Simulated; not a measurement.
Reactions of `[GaH2][BH][SiH2]I`.

Computed with an electronic-structure code on PBE0-D4/def2-TZVP structures; ΔE is electronic, products minus reactants. CBS: MP2 limit from def2 TZ/QZ plus the TZ coupled-cluster correction, frozen cores. This one scheme is used for every species. Functionals use def2-TZVPP. Elements past krypton have def2 core potentials. For Ga, I outer-core shells are correlated without core-valence functions, which leaves a few kJ/mol of doubt a bond. Scalar relativity is left out up to krypton. Each species was taken in one conformer, which may not be the lowest. Close contacts that the SMILES don't draw, and that count in the energies: I···B 2.59 Å in `[GaH2][BH][SiH2]I`.

```tsv
reaction	MP2/CBS(def2) (kcal/mol)	CCSD/CBS(def2) (kcal/mol)	PBE0-D4 (kcal/mol)	PBE-D4 (kcal/mol)	CCSD(T)/CBS(def2) (kcal/mol)
`[GaH2][BH][SiH2]I` + `CCF` → `C[BH][GaH2]` + `FC[SiH2]I`	3.4	0.3	3.5	4.7	2.4
`[GaH2][BH][SiH2]I` + H₂ → `[SiH3]I` + `[BH2][GaH2]`	3.0	-3.1	2.4	5.6	0.4
`[GaH2][BH][SiH2]I` + `C[SiH](O)F` → `O[SiH](F)[SiH2]I` + `C[BH][GaH2]`	9.6	5.6	6.4	6.8	7.3
`[GaH2][BH][SiH2]I` + H–F → `F[SiH2]I` + `[BH2][GaH2]`	-24.6	-29.0	-22.2	-19.8	-25.8
`[GaH2][BH][SiH2]I` + SiH₄ → `[SiH3][BH][GaH2]` + `[SiH3]I`	8.9	4.0	6.9	8.3	6.3
`[GaH2][BH][SiH2]I` + `CCl` → `Cl[SiH2]I` + `C[BH][GaH2]`	-35.3	-37.0	-32.9	-30.4	-34.6
`[GaH2][BH][SiH2]I` + H₂O → `O[BH][GaH2]` + `[SiH3]I`	-24.5	-28.4	-25.0	-23.3	-26.1
`[GaH2][BH][SiH2]I` + CH₄ → `C[BH][GaH2]` + `[SiH3]I`	7.0	2.9	6.8	8.8	5.5
`[GaH2][BH][SiH2]I` + HCl → `Cl[SiH2]I` + `[BH2][GaH2]`	-17.5	-19.9	-14.9	-12.3	-17.3
`[GaH2][BH][SiH2]I` + H₂O → `O[SiH2]I` + `[BH2][GaH2]`	-16.6	-20.2	-14.3	-11.7	-17.3
```

Largest T1 diagnostic: 0.015, for `[SiH3][BH][GaH2]`.

Wall-clock times of runs on species here (2 to 9 atoms): PBE-D4/def2-TZVPP single point (20 runs), 0.1 to 12 s each; PBE0-D4/def2-TZVP vibrational analysis (19 runs), 0.15 s to 6.1 min each. They ran on 2 to 4 threads of various AMD EPYC, Arm Neoverse and Intel Xeon processors (where recorded). Some hosts were shared, and the program was a development build.
